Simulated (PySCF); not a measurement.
Spectra and structures to be paired. Method used: TDDFT wB97X-D/def2-SVPD, vertical, gas phase, core orbitals frozen in the response in PySCF 2.14.0, density-fitted response routines. Geometries: GFN2-xTB; one conformer of each isolated species. Triplets are in the Tamm–Dancoff approximation.

A. `Clc1ncccp1`
B. `C#CCN1CCC=N1`
C. `CNC1=CC=CN=C1`
D. `Clc1ccncp1`
E. `C=C/N=C/C#CCN`

Lowest singlet levels (six at most, fewer where fewer were computed) with oscillator strengths:

1. 5.46 eV (f 0.166); 6.01 eV (f 0.008); 6.43 eV (f 0.011); 6.50 eV (f 0.015); 6.60 eV (f 0.004); 6.75 eV (f 0.007); T1 3.68 eV
2. 4.71 eV (f 0.063); 5.08 eV (f 0.004); 5.64 eV (f 0.270); 5.83 eV (f 0.000); 5.92 eV (f 0.003); 6.61 eV (f 0.008); T1 3.71 eV
3. 4.18 eV (f 0.006); 4.61 eV (f 0.067); 4.65 eV (f 0.001); 5.04 eV (f 0.107); 5.64 eV (f 0.007); 6.10 eV (f 0.301); T1 3.09 eV
4. 3.91 eV (f 0.004); 4.38 eV (f 0.001); 4.84 eV (f 0.015); 5.03 eV (f 0.107); 5.59 eV (f 0.010); 5.89 eV (f 0.307); T1 3.19 eV
5. 4.22 eV (f 0.000); 4.84 eV (f 0.000); 4.91 eV (f 0.812); 6.21 eV (f 0.000); 6.29 eV (f 0.001); 6.35 eV (f 0.115); T1 2.86 eV

Question: Match each spectrum to its molecule.

Answer: 1 = B, 2 = C, 3 = A, 4 = D, 5 = E.
- A: S1 at 4.18 eV, HOMO-1→LUMO (98%); Löwdin shares by element: HOMO carbon 31% or more, phosphorus 25%, chlorine 20% (atoms not listed hold the other 24%); LUMO carbon 46% or more, phosphorus 34% (atoms not listed hold the other 20%); HOMO -9.15 and LUMO -0.57 eV; point group Cs.
- B: S1 at 5.46 eV, HOMO→LUMO (93%); Löwdin shares by element: HOMO nitrogen 55%, carbon 24% or more (atoms not listed hold the other 21%); LUMO carbon 39% or more, nitrogen 28% or more (atoms not listed hold the other 33%); HOMO -7.77 and LUMO 2.02 eV.
- C: S1 at 4.71 eV, HOMO→LUMO (93%); Löwdin shares by element: HOMO carbon 38% or more, nitrogen 30% or more (atoms not listed hold the other 32%); LUMO carbon 54% or more, nitrogen 21% or more (atoms not listed hold the other 25%); HOMO -7.74 and LUMO 1.22 eV.
- D: S1 at 3.91 eV, HOMO→LUMO (97%); Löwdin shares by element: HOMO nitrogen 48%, phosphorus 20%, carbon 18% or more; LUMO carbon 46% or more, phosphorus 33% (atoms not listed hold the other 21%); HOMO -9.34 and LUMO -0.56 eV; point group Cs.
- E: S1 at 4.22 eV, HOMO-2→LUMO (98%); Löwdin shares by element: HOMO carbon 54% or more, nitrogen 14% or more (atoms not listed hold the other 32%); LUMO carbon 52% or more, nitrogen 19% or more (atoms not listed hold the other 29%); HOMO -8.56 and LUMO -0.14 eV; point group Cs, 3 of its 6 listed states under f = 0.0005.
A and E have S1 within 0.05 eV of each other; their strongest listed levels stand at 6.10 eV (f 0.301) and 4.91 eV (f 0.812).

Cost: 5 timed runs behind this (TDDFT wB97X-D/def2-SVPD; inputs of 10 to 16 atoms) took 33 s to 1.9 min of wall time each (median 57 s), on one thread of Arm Neoverse N1 or Arm Neoverse V1 (where recorded). Some hosts were shared with other jobs.
